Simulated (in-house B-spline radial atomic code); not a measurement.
How numerical settings move a run on the radon ion Rn⁺, [Xe] 4f14 5d10 6s2 6p5. Computed with an all-electron radial atomic-structure program (B-spline basis): Dirac-Hartree-Fock, average of configuration, Fermi nucleus of rms radius 5.6915 fm.

Command:
```bash
python run_scf.py task.json out
```
Settings of the sound reference run:
```
Z                86
electrons        85
configuration    [Xe] 4f14 5d10 6s2 6p5
hamiltonian      dirac
method           hf
spin_polarised   False
nucleus          fermi
rms_radius       5.6915
mass_number      222
atomic_mass      222.0176
speed_of_light   137.036
knot_spacing     0.22
spline_order     8
gauss_points     12
box_radius       35.29
max_iterations   70
damping          0.5
damped_steps     3
diis_vectors     10
tolerance        1e-08
start            Thomas-Fermi
```

Cost of the run: 2.9 s on 1 thread of Arm Neoverse N1, on a shared host.

It converges in 10 iterations to -23601.463713 hartree, with 6p3/2 at -18.8725 eV. The other runs change the listed settings, some to values that make no sense; their results aren't properties of the atom or ion. Radii are in bohr (the nuclear one in fm), a minus after a letter asks for a j subshell, and «unchanged» means within 1e-8 hartree. The run stops when the residual is below 10 × tolerance × max(1, Z/10), or a noise floor if that is larger, and the energy moves by less than 1e-8 × √|E| hartree; so very loose and very tight tolerances often act alike.

```tsv
changed settings	outcome
box_radius = 5.29	converged in 10 iterations, energy +3.90e-02 hartree from the reference, 6p3/2 level +6.9e-01 eV (the program warns: 6p3/2 reaches the box edge; 5d3/2 reaches the box edge)
first_knot = 1.16e-05, max_iterations = 3, damping = 0	not converged after 3 iterations, last residual 7.9e-02, last energy +7.55e-02 hartree from the reference
gauss_points = 16	converged in 10 iterations, energy unchanged
damped_steps = 0	converged in 8 iterations, energy unchanged, 6p3/2 level +1.5e-06 eV
gauss_points = 4, box_radius = 5.29, max_iterations = 100, diis_vectors = 0	converged in 19 iterations, energy +3.83e-02 hartree from the reference, 6p3/2 level +6.8e-01 eV (the program warns: 6p3/2 reaches the box edge; 5d3/2 reaches the box edge)
gauss_points = 4	converged in 10 iterations, energy +3.39e-05 hartree from the reference, 6p3/2 level +8.6e-07 eV
knot_spacing = 0.55, gauss_points = 3, max_iterations = 60, diis_vectors = 20, tolerance = 1e-13	converged in 11 iterations, energy +4.11e+00 hartree from the reference, 6p3/2 level -8.9e-03 eV
gauss_points = 6	converged in 10 iterations, energy +5.00e-08 hartree from the reference
electrons = 93, configuration = [Xe] 4f14 5d10 6s2 6p5 8s2 8p6, max_iterations = 75	not converged after 75 iterations, last residual 1.1e-03
knot_spacing = 2, spline_order = 6, box_radius = 2.12, first_knot = 0.000116, max_iterations = 75	converged in 9 iterations, energy +1.19e+03 hartree from the reference, 6p3/2 level +9.1e+01 eV (the program warns: 6p3/2 has a positive eigenvalue: unbound, held by the box; 6s1/2 has a positive eigenvalue: unbound, held by the box)
damped_steps = 30	converged in 21 iterations, energy unchanged, 6p3/2 level -7.0e-06 eV
box_radius = 10.59	converged in 10 iterations, energy +1.47e-06 hartree from the reference, 6p3/2 level +8.5e-05 eV (the program warns: 6p3/2 reaches the box edge; 6p1/2 reaches the box edge)
damped_steps = 1	converged in 8 iterations, energy unchanged, 6p3/2 level +8.3e-07 eV
damped_steps = 8	converged in 13 iterations, energy unchanged, 6p3/2 level +9.5e-07 eV
box_radius = 3.53	converged in 9 iterations, energy +8.95e-01 hartree from the reference, 6p3/2 level +8.5e+00 eV (the program warns: 6p3/2 reaches the box edge; 5p1/2 reaches the box edge)
```

Question: What happens with speed_of_light = 94.62336?

Answer: Converged in 10 iterations to -27174.6375 hartree, a different physical problem.

Question: What happens with gauss_points = 3?

Answer: Converged in 10 iterations, energy +1.00e-02 hartree from the reference, 6p3/2 level -2.3e-05 eV.

Question: What happens with knot_spacing = 0.15, max_iterations = 50, damped_steps = 1?

Answer: Converged in 8 iterations, energy -3.62e-07 hartree from the reference, 6p3/2 level +5.6e-07 eV.

Question: What happens with electrons = 86, configuration = [Xe] 4f14 5d10 6s2 6p5 7s-1, max_iterations = 75?

Answer: Stopped with error: j subshells need the Dirac Hamiltonian and l > 0.
